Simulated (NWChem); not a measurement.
```tsv
	SMILES	formula	geometry optimised at
A	Cc1ccccc1	C7H8	PBE0/def2-SVP
B	[NH2][Pb][Cl]	PbNH2Cl, singlet	PBE0/def2-SVP
C	[F][Bi]([F])[F]	BiF3	PBE-D3(BJ)/def2-SVP
D	NB(N)O	BN2H5O	PBE0/def2-SVP
```

### Question
Rank by dipole moment, lowest first, as NWChem gives it at Hartree-Fock/def2-SVP; def2 core potentials past Kr. Flexible species stand in one conformer each, which need not be the lowest.

### Answer
A (0.36 D), D (2.03 D), B (4.41 D), C (6.14 D)
